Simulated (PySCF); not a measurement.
## How methods differ on the fine-structure interval of Sg⁷¹⁺

Sg⁷¹⁺ [Ar] 3d10 4s2 4p5 [4p1/2^2 4p3/2^3, M_J = 3/2] → Sg⁷¹⁺ [Ar] 3d10 4s2 4p5 [4p1/2^1 4p3/2^4, M_J = 1/2], as a difference of total energies. Computed with PySCF 2.14 in an even-tempered Gaussian basis (15 s from 15 bohr⁻², ratio 2.8; 14 p from 19 bohr⁻², ratio 2.8; 9 d from 34 bohr⁻², ratio 2.8; 4 f from 81 bohr⁻², ratio 3), with the two-component X2C-1e Hamiltonian. Correlated levels: [Ne] frozen; the 70 highest virtual spinors dropped. "Screened" scales the spin-orbit matrix elements by Boettger's factors to mimic the two-electron term; Breit and QED terms are absent.

```csv
method,fine-structure interval (cm⁻¹)
GHF (screened spin-orbit),5404600
GMP2 (screened spin-orbit),5402200
GHF (bare spin-orbit),5542700
```
